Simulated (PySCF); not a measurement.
A series of related molecules.

All values: PBE0/pcSseg-1 (PySCF) at GFN2-xTB geometries, gas phase, one conformer each.

Question: Rank by LUMO energy, lowest first.
A. `CC[Si@H]1[C@H]([Si@H](C1)C)F`
B. `C[Si@@H]1[SiH2][Si@@H](C[SiH3])[C@@H]1F`
C. `C[Si@@H]1C[Si@H](C[SiH3])[C@H]1F`
D. `C[C@@H]1C[Si@@H](C[SiH3])[C@H]1F`
E. `C[Si@@H]1C[Si@@H](C(=O)[SiH3])[C@@H]1F`

Answer: E (-1.98 eV), B (-1.12 eV), C (-0.01 eV), A (0.18 eV), D (0.43 eV).

Question: Rank by dipole moment, lowest first.
A. `[CH3:1][Si@@H:2]1[CH2:3][Si@H:4]([CH2:5][SiH3:6])[C@H:7]1[F:8]` with C3–Si4–C5–Si6 -166°
B. `[CH3:1][C@@H:2]1[CH2:3][Si@@H:4]([CH2:5][SiH3:6])[C@H:7]1[F:8]` with C3–Si4–C5–Si6 157°, C1–C2–C3–Si4 -134°, C2–C3–Si4–C5 -100°, C3–Si4–C7–F8 -126°, C1–C2–C7–Si4 134°
C. `[CH3:1][Si@@H:2]1[SiH2:3][Si@@H:4]([CH2:5][SiH3:6])[C@@H:7]1[F:8]` with Si3–Si4–C5–Si6 -80°, C1–Si2–Si3–Si4 -118°, Si2–Si3–Si4–C5 -104°, Si3–Si4–C7–F8 109°, C1–Si2–C7–Si4 129°
D. `[CH3:1][Si@@H:2]1[CH2:3][Si@@H:4]([CH2:5][CH2:6][SiH3:7])[C@H:8]1[F:9]` with C3–Si4–C5–C6 167°, Si4–C5–C6–Si7 -179°, C1–Si2–C3–Si4 -122°, Si2–C3–Si4–C5 -107°, C3–Si4–C8–F9 -125°, C1–Si2–C8–Si4 123°
E. `[CH3:1][Si@@H:2]1[CH2:3][Si@@H:4]([C:5](=[O:6])[SiH3:7])[C@@H:8]1[F:9]` with C3–Si4–C5–O6 38°

Answer: C (1.42 D), E (1.60 D), B (1.84 D), D (2.30 D), A (2.80 D).

All values together:

| SMILES | change | formula | μ (D) | HOMO (eV) | LUMO (eV) | lowest IAO charge (e) | highest IAO charge (e) | lowest Hirshfeld charge (e) | highest Hirshfeld charge (e) |
| --- | --- | --- | --- | --- | --- | --- | --- | --- | --- |
| C[Si@@H]1C[Si@H](C[SiH3])[C@H]1F | parent | C4H13FSi3 | 2.80 | -7.22 | -0.01 | -0.838 (C) | +0.903 (Si) | -0.263 (C) | +0.371 (Si) |
| CC[Si@@H]1C[Si@H](C)[C@@H]1F | Si replaced by C | C5H13FSi2 | 1.54 | -7.19 | 0.18 | -0.839 (C) | +0.893 (Si) | -0.261 (C) | +0.367 (Si) |
| C[Si@@H]1[SiH2][Si@@H](C[SiH3])[C@@H]1F | C replaced by Si | C3H13FSi4 | 1.42 | -7.35 | -1.12 | -0.811 (C) | +0.608 (Si) | -0.244 (C) | +0.311 (Si) |
| C[C@@H]1C[Si@@H](C[SiH3])[C@H]1F | Si replaced by C | C5H13FSi2 | 1.84 | -7.49 | 0.43 | -0.819 (C) | +0.864 (Si) | -0.242 (C) | +0.361 (Si) |
| C[Si@@H]1C[Si@@H](C(=O)[SiH3])[C@@H]1F | CH2 replaced by C=O | C4H11FOSi3 | 1.60 | -6.36 | -1.98 | -0.827 (C) | +0.907 (Si) | -0.255 (C) | +0.378 (Si) |
| C[Si@@H]1C[Si@@H](CC[SiH3])[C@H]1F | CH2 inserted into a Si-C bond | C5H15FSi3 | 2.30 | -7.18 | 0.05 | -0.840 (C) | +0.901 (Si) | -0.262 (C) | +0.371 (Si) |

Conformers: `[CH3:1][Si@@H:2]1[CH2:3][Si@H:4]([CH2:5][SiH3:6])[C@H:7]1[F:8]` with C3–Si4–C5–Si6 -166°; `[CH3:1][CH2:2][Si@@H:3]1[CH2:4][Si@H:5]([CH3:6])[C@@H:7]1[F:8]` with C1–C2–Si3–C4 46°, C2–Si3–C4–Si5 -108°, Si3–C4–Si5–C6 107°, C4–Si5–C7–F8 128°, C2–Si3–C7–Si5 110°; `[CH3:1][Si@@H:2]1[SiH2:3][Si@@H:4]([CH2:5][SiH3:6])[C@@H:7]1[F:8]` with Si3–Si4–C5–Si6 -80°, C1–Si2–Si3–Si4 -118°, Si2–Si3–Si4–C5 -104°, Si3–Si4–C7–F8 109°, C1–Si2–C7–Si4 129°; `[CH3:1][C@@H:2]1[CH2:3][Si@@H:4]([CH2:5][SiH3:6])[C@H:7]1[F:8]` with C3–Si4–C5–Si6 157°, C1–C2–C3–Si4 -134°, C2–C3–Si4–C5 -100°, C3–Si4–C7–F8 -126°, C1–C2–C7–Si4 134°; `[CH3:1][Si@@H:2]1[CH2:3][Si@@H:4]([C:5](=[O:6])[SiH3:7])[C@@H:8]1[F:9]` with C3–Si4–C5–O6 38°; `[CH3:1][Si@@H:2]1[CH2:3][Si@@H:4]([CH2:5][CH2:6][SiH3:7])[C@H:8]1[F:9]` with C3–Si4–C5–C6 167°, Si4–C5–C6–Si7 -179°, C1–Si2–C3–Si4 -122°, Si2–C3–Si4–C5 -107°, C3–Si4–C8–F9 -125°, C1–Si2–C8–Si4 123°.

Q: Give the shifts from the parent, `C[Si@@H]1C[Si@H](C[SiH3])[C@H]1F`.

A: 
```tsv
SMILES	change in μ (D)	change in HOMO (eV)	change in LUMO (eV)
CC[Si@@H]1C[Si@H](C)[C@@H]1F	-1.26	+0.03	+0.19
C[Si@@H]1[SiH2][Si@@H](C[SiH3])[C@@H]1F	-1.38	-0.13	-1.11
C[C@@H]1C[Si@@H](C[SiH3])[C@H]1F	-0.96	-0.27	+0.44
C[Si@@H]1C[Si@@H](C(=O)[SiH3])[C@@H]1F	-1.20	+0.86	-1.97
C[Si@@H]1C[Si@@H](CC[SiH3])[C@H]1F	-0.50	+0.04	+0.06
```

Timing: 6 timed runs behind this (PBE0/pcSseg-1 NMR shielding; inputs of 20 to 24 atoms) needed 65 s to 1.9 min of wall time each (median 79 s), on one thread of Arm Neoverse N1. The hosts were shared with other jobs, which can slow a run.
